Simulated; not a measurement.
Results of a calculation; reference values are marked as such.
Initial-state core-level shifts of neutral roentgenium when its valence configuration changes from [Rn] 5f14 6d10 7s1. Level of theory: scalar-relativistic Kohn-Sham, LDA (Slater exchange, Perdew-Wang correlation), spin-unpolarised, spherical densities, finite nucleus; Fermi nuclear charge, rms radius 6.05 fm (estimated from 0.836 A^(1/3) + 0.57 fm) (a radial shooting solver on a logarithmic mesh with Libxc functionals). Shifts are changes of the shell-averaged eigenvalues in eV (positive: less bound); the change of the density at the nucleus, which sets a Mossbauer isomer shift, is in e/bohr^3, on a base of 3.678e+07.

valence,3s,4d,5p,6s,density at nucleus
5f13 6d10 7s1 7p1,-13.740,-13.304,-12.220,-8.401,+911
5f14 6d9 7s1 7p1,-4.218,-4.211,-4.204,-4.173,+177
5f13 6d9 7s1 7p2,-17.980,-17.527,-16.420,-12.530,+1106
5f14 6d9.5 7s1 7p0.5,-2.144,-2.142,-2.140,-2.128,+87
5f14 6d9 7s2,-1.672,-1.656,-1.647,-1.623,+1559
5f13 6d10 7p2,-15.977,-15.550,-14.468,-10.639,-713
5f14 6d9.5 7s1.5,-0.816,-0.809,-0.805,-0.794,+762
5f14 6d8 7s1 7p2,-8.312,-8.291,-8.267,-8.177,+363
5f14 6d10 7p1,-2.499,-2.509,-2.513,-2.512,-1412

Time and hardware: 10 timed runs behind this needed 0.19 to 0.29 s of wall time each (median 0.21 s), on one thread (processor not recorded).
